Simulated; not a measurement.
Species: Np V. Configuration: [Xe] 4f14 5d10 5f5 6p6 (not the ground configuration). All-electron calculation, Dirac Kohn-Sham, XLYP, spin-unpolarised, spherical densities, finite nucleus; open shells are shared between the two j in proportion to 2j + 1; Fermi nuclear charge, rms radius 5.7436 fm. Program: a radial shooting solver on a logarithmic mesh with Libxc functionals.

Unscreened Slater integrals over Kohn-Sham orbitals (cm^-1). Large and small components are both included. Empty in this configuration: 6s1/2.

| integral | value |
|---|---|
| F0(5f7/2,5f7/2) | 151410 |
| F2(5f7/2,5f7/2) | 75538 |
| F4(5f7/2,5f7/2) | 49203 |
| F6(5f7/2,5f7/2) | 36051 |
| F0(5f7/2,5f5/2) | 152990 |
| F2(5f7/2,5f5/2) | 76323 |
| F4(5f7/2,5f5/2) | 49725 |
| G2(5f7/2,5f5/2) | 76240 |
| G4(5f7/2,5f5/2) | 49681 |
| G6(5f7/2,5f5/2) | 36409 |
| F0(5f7/2,6p3/2) | 124530 |
| F2(5f7/2,6p3/2) | 56901 |
| G2(5f7/2,6p3/2) | 38555 |
| G4(5f7/2,6p3/2) | 28548 |
| F0(5f7/2,6p1/2) | 135170 |
| G4(5f7/2,6p1/2) | 36170 |
| F0(5f7/2,6s1/2) | 143430 |
| G3(5f7/2,6s1/2) | 47948 |
| F0(5f5/2,5f5/2) | 154620 |
| F2(5f5/2,5f5/2) | 77176 |
| F4(5f5/2,5f5/2) | 50304 |
| F0(5f5/2,6p3/2) | 125280 |
| F2(5f5/2,6p3/2) | 56550 |
| G2(5f5/2,6p3/2) | 37388 |
| G4(5f5/2,6p3/2) | 27824 |
| F0(5f5/2,6p1/2) | 136160 |
| G2(5f5/2,6p1/2) | 49076 |
| F0(5f5/2,6s1/2) | 144630 |
| G3(5f5/2,6s1/2) | 47435 |
| F0(6p3/2,6p3/2) | 111810 |
| F2(6p3/2,6p3/2) | 61590 |
| F0(6p3/2,6p1/2) | 118050 |
| G2(6p3/2,6p1/2) | 61302 |
| F0(6p3/2,6s1/2) | 122420 |
| G1(6p3/2,6s1/2) | 73276 |
| F0(6p1/2,6p1/2) | 126070 |
| F0(6p1/2,6s1/2) | 131870 |
| G1(6p1/2,6s1/2) | 90969 |
| F0(6s1/2,6s1/2) | 138840 |

Time and hardware: the run behind this took 0.2 s of wall time on one thread (processor not recorded).
